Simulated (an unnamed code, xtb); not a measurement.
**Relative energy of two isomers of C5H7NSi**

Structure I is `[SiH3]c1ccccn1`, a singlet and structure II is `[SiH3]c1ccncc1`, a singlet. Both are isolated molecules in the gas phase, relaxed with r2SCAN-D4/def2-SVP.

I (Å):

```xyz
14

C    -1.0970   -1.3053   -0.2714
C    -0.9829    0.0546    0.0637
C     0.1512    0.7627   -0.3434
C     1.1329    0.0897   -1.0711
C     0.9350   -1.2663   -1.3597
N    -0.1432   -1.9508   -0.9758
Si   -2.5676   -2.3949    0.2074
H    -2.1028   -3.5322    1.0540
H    -3.2177   -2.9392   -1.0201
H    -3.5651   -1.5867    0.9751
H    -1.7734    0.5498    0.6359
H     0.2660    1.8227   -0.0961
H     2.0378    0.6007   -1.4118
H     1.6886   -1.8248   -1.9306
```

II (Å):

```xyz
14

C    -0.9284   -1.1941   -0.2734
C    -1.0751    0.1851   -0.0444
C    -0.0832    1.0653   -0.4889
C     1.1679   -0.6365   -1.3505
C     0.2366   -1.5992   -0.9478
N     1.0208    0.6729   -1.1306
Si   -2.2451   -2.4329    0.2611
H    -2.9440   -1.9267    1.4788
H    -3.2550   -2.6196   -0.8251
H    -1.6055   -3.7506    0.5478
H    -1.9507    0.5815    0.4808
H    -0.1875    2.1443   -0.3136
H     2.0820   -0.9427   -1.8766
H     0.4298   -2.6565   -1.1587
```

Estimate which is lower in electronic energy at CCSD(T)/def2-SVP + ΔMP2/def2-TZVPP, and by roughly how much.

Too close to call at this level: CCSD(T)/def2-SVP + ΔMP2/def2-TZVPP gives E(II) − E(I) = −0.87 kcal/mol.

Level by level:

```
                             level            geometry  E(II) − E(I) (kcal/mol)  departure from the last row (kcal/mol)  job, with rough time for the two
                          GFN2-xTB            GFN2-xTB                     −0.46                                   +0.41                      optimisation
                         HF/STO-3G            GFN2-xTB                     −0.29                                   +0.57               single point, 4.3 s
      r2SCAN-D4/def2-SVP//GFN2-xTB            GFN2-xTB                     −0.54                                   +0.33                single point, 12 s
                r2SCAN-D4/def2-SVP  r2SCAN-D4/def2-SVP                     −0.57                                   +0.30             optimisation, 1.7 min
                       HF/def2-SVP  r2SCAN-D4/def2-SVP                     −0.51                                   +0.36           part of the CCSD(T) run
                      MP2/def2-SVP  r2SCAN-D4/def2-SVP                     −0.59                                   +0.28           part of the CCSD(T) run
                  CCSD(T)/def2-SVP  r2SCAN-D4/def2-SVP                     −0.58                                   +0.29                      single point
CCSD(T)/def2-SVP + ΔMP2/def2-TZVPP  r2SCAN-D4/def2-SVP                     −0.87                                                     single point, 3.4 min
```

As drawn, both hold the same kinds of bond in the same numbers.

The largest departure from CCSD(T)/def2-SVP + ΔMP2/def2-TZVPP is that of HF/STO-3G, 0.57 kcal/mol. A small imaginary or near-zero mode remains, so no thermal terms are given. The last row adds to CCSD(T) the change of the MP2 difference between the two basis sets, here −0.29 kcal/mol.

The correlated steps freeze 11 core orbitals. Codes used: unnamed code, xtb 6.7.1; the last row on 2 threads of Intel(R) Xeon(R) Processor @ 2.50GHz (Skylake/Cascade Lake) on a shared host.
